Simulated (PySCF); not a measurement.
## Worked example: refractive index and permittivity of the vapour

BH₂F, SMILES BF.

Coordinates come from a PBE0-D3(BJ)/def2-TZVPD optimisation.

M06-2X/def2-TZVPD run with PySCF gives a mean static polarisability of 16.5 bohr³ and a dipole moment of 0.86 D. Take an ideal gas at 298.15 K and 0.01 bar, whether or not the substance is that volatile.

Q: Work out n − 1 in the optical limit and the static ε − 1.

A: 
Polarisability volume α' = 16.5 × 0.148185 = 2.45 Å³. Number density N = p/kT = 2.43e-7 Å⁻³.
Dilute limit of Lorentz–Lorenz: n − 1 = 2π N α' = 3.7e-6.
Orientation term of Debye: μ²/(3kT) = 8.098 Å³ × μ²(D²) = 5.99 Å³.
ε − 1 = 4π N (α' + μ²/3kT) = 2.6e-5. Orientation of the dipole supplies 71 % of the static response; it can't follow optical fields. Vibrational polarisation and dispersion are left out.
